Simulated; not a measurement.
Task: Charge is removed step by step from the 2s down level of Mg+, starting from [He] 2s(up 1, down 1) 2p6 3s1. Level of theory: non-relativistic Kohn-Sham, PBE, spin-polarised, spherical densities, point nucleus; open shells are filled with parallel spins first (a radial shooting solver on a logarithmic mesh with Libxc functionals). At the starting occupation the eigenvalue is -88.443 eV. Estimate the energy to remove one whole electron from this level, the eigenvalue at the end, and how far E(n) bends from a straight line.

Result: Delta-SCF 100.66 eV; final eigenvalue -113.20 eV; the deviation from the straight line is -3.097 eV at 0.5 electron removed, the largest on the grid computed. Slater's transition state (half an electron removed) gives 100.58 eV. Integrating minus the eigenvalue over the occupation (Janak's theorem) gives 100.66 eV. The mean slope of the eigenvalue, de/dn, is 24.8 eV per electron.

Cost: 11 timed runs behind this took 0.07 to 0.08 s of wall time each (median 0.08 s), on one thread of Arm Neoverse V2. The hosts were shared with other jobs.
